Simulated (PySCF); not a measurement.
Electronic absorption of Cu(AsMe3)(NH2)

Species: Cu(AsMe3)(NH2), C3H11AsCuN (singlet state).
Z-matrix (Å and degrees, PBE0-D3(BJ)/def2-SVP geometry), rows numbered from 1:
```
Cu
As  1  2.2750
C   2  1.9440  1  116.84
C   2  1.9433  1  116.45  3   119.17
C   2  1.9454  1  118.21  3  -120.47
H   3  1.0997  2  110.98  1   179.19
H   3  1.0992  2  109.15  1    58.27
H   3  1.0989  2  109.17  1   -59.99
H   4  1.0990  2  109.21  1   -58.70
H   4  1.0989  2  109.25  1    59.66
H   4  1.0997  2  110.93  1  -179.50
H   5  1.0991  2  109.14  1   -59.15
H   5  1.0993  2  109.24  1    59.28
H   5  1.0998  2  110.84  1  -179.94
N   1  1.8302  2  176.47  3   159.97
H  15  1.0217  1  113.23  3    32.98
H  15  1.0216  1  113.33 16  -118.75
```

Computed with PySCF 2.14.0, density-fitted response routines, TDDFT CAM-B3LYP/def2-SVPD, vertical, gas phase, core orbitals frozen in the response. The CAM-B3LYP/def2-SVPD calculation is non-relativistic and has no spin–orbit coupling, an omission that weighs most on arsenic.

```
state  E (eV)  λ (nm)       f             main configurations (H = HOMO, L = LUMO)
   S1    4.04   307.1  0.0070                                            H→L (90%)
   S2    4.42   280.7   0.013                             H→L+3 (45%), H→L+2 (45%)
   S3    4.54   272.9   0.115                             H→L+1 (67%), H→L+2 (12%)
   S4    4.94   251.2   0.039                                          H-1→L (87%)
   S5    5.09   243.5   0.034                         H-1→L+1 (60%), H-1→L+2 (19%)
   S6    5.48   226.1  0.0017            H-4→L (37%), H-3/H-2→L (≥11%), H→L+2 (8%)
   S7    5.50   225.4  0.0028                                     H-3/H-2→L (≥66%)
   S8    5.52   224.8  0.0082                H-4→L (26%), H→L+2 (17%), H→L+3 (14%)
   S9    5.56   222.8   0.015       H-3/H-2→L (≥34%), H-1→L+3 (21%), H-1→L+2 (16%)
  S10    5.73   216.5  0.0021               H-3/H-2→L+1 (≥54%), H-3/H-2→L+2 (≥28%)
  S11    5.75   215.5  0.0057  H-3/H-2→L+1 (≥39%), H-3/H-2→L+2 (≥19%), H-4→L (12%)
  S12    5.76   215.3  0.0049       H-4→L+1 (41%), H-4→L+2 (23%), H-3/H-2→L (≥12%)
  S13    5.93   209.1   0.027          H-3/H-2→L (≥18%), H-1→L+2 (15%), H-5→L (9%)
  S14    5.95   208.4   0.016                             H-5→L (49%), H-6→L (12%)
```

Triplets, Tamm–Dancoff:

```tsv
state	E (eV)	λ (nm)	main configurations (H = HOMO, L = LUMO)
T1	3.81	325.5	H→L+1 (62%), H→L+3 (13%), H→L+2 (10%)
T2	3.90	318.1	H→L (84%)
T3	4.22	293.7	H→L+3 (44%), H→L+2 (43%)
T4	4.60	269.8	H-1→L (82%)
```

The lowest singlet lies at 4.04 eV (307 nm, ultraviolet) and is weak; its leading configuration is HOMO→LUMO (90%). The most intense listed level is S3 at 4.54 eV (273 nm, f = 0.115), 0.51 eV above S1. S11/S12 lie within about 0.01 eV of each other. For S1 the Löwdin share of copper is 19% in HOMO and 43% in LUMO; for S3 the Löwdin share of copper is 19% in HOMO and 34% in LUMO+1. Weighted by f, the mean energy of these states is 4.99 eV. Of the 14 states listed, 7 reach f = 0.01 and none stays under 0.0005. The oscillator strengths of these states sum to 0.292; summed over the whole spectrum of an exact calculation they would give the number of electrons, 98 (Thomas–Reiche–Kuhn). Orbitals of the list HOMO-3 to LUMO+2 that lie within 0.01 eV of each other are written together with a slash and their weights summed (≥ marks a lower bound); for degenerate orbitals outside that list single weights are arbitrary. Only the lowest 15 singlets were computed, as vertical energies without vibronic structure. The highest level found (6.18 eV, f 0.040 so far) is left out, since the window may have cut off a degenerate partner.

The run took 1.9 min of wall time (with the writing of density and orbital grids) on one thread of an Arm Neoverse V2, shared host with 32 logical CPUs at a one-minute load of 14, and the process peaked at 1.4 GiB of memory.
